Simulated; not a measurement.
Results at the PBE0-D4/def2-TZVP geometry: LUMO energy (ωB97M-V/def2-TZVPP) 2.28 eV; HOMO–LUMO gap (PBE/def2-TZVPP) 5.44 eV; HOMO energy (PBE/def2-TZVPP) -5.88 eV.

Each molecule was computed in one conformer, which needn't be the lowest.

Which molecule gave them?
A. `CNC(F)(F)F`
B. `COCS`
C. `C#CCC#N`
D. `CCOC(=O)OC`

B. The others give `C#CCC#N`: 2.02, 6.34, -7.28; `CCOC(=O)OC`: 2.78, 6.68, -6.62; `CNC(F)(F)F`: 2.45, 6.66, -6.44.

Wall times of runs on species here: PBE0-D4/def2-TZVP vibrational analysis (2 runs), 65 s to 2.9 min each. They ran on 2 to 4 threads of Intel Xeon Platinum 8259CL (where recorded). Some shared hosts; development build.
